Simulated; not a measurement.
Neutral uranium, 92 electrons, occupied as [Rn] 5f3 6d1 7s2 (the NIST ground configuration). Calculated with a radial shooting solver on a logarithmic mesh with Libxc functionals: Dirac Kohn-Sham, PW91, spin-unpolarised, spherical densities, finite nucleus; open shells fill j = l - 1/2 first; Fermi nuclear charge, rms radius 5.8571 fm.

Normalised radial functions P(r) = r R(r) (large component), r in bohr:

```
   r/bohr * 5d5/2, o 6s1/2 (the largest magnitude, 1.22, reaches the edge; | marks zero, & curves that meet)
0.0006412                             *o
 0.001036                             *o
 0.001675                             * o
 0.002706                             * o
 0.004373                             *  o
 0.007124                             *  o
  0.01151                             *o
  0.01861                            o|*
  0.03007                         o   |  *
   0.0486                          o  |      *
  0.07853                             |  o      *
   0.1269                             |    o *
   0.2051                    *  o     |
   0.3315                *         o  |
   0.5357                             |           o *
   0.8657                       o     |                          *
     1.41       o                     |           *
    2.279                    o        | *
    3.683                            o*
    5.952                             &
    9.619                             &
```

5d5/2: eigenvalue -94.819 eV, 2 radial nodes at r = 0.159, 0.433 bohr, <r> = 0.897 bohr, 90 % of the charge inside 1.31 bohr. 6s1/2: eigenvalue -47.251 eV, 5 radial nodes at r = 0.0154, 0.0634, 0.163, 0.359, 0.781 bohr, <r> = 1.48 bohr, 90 % of the charge inside 2.10 bohr.

Timing: the calculation behind this took 0.31 s of wall time on one thread (processor not recorded).
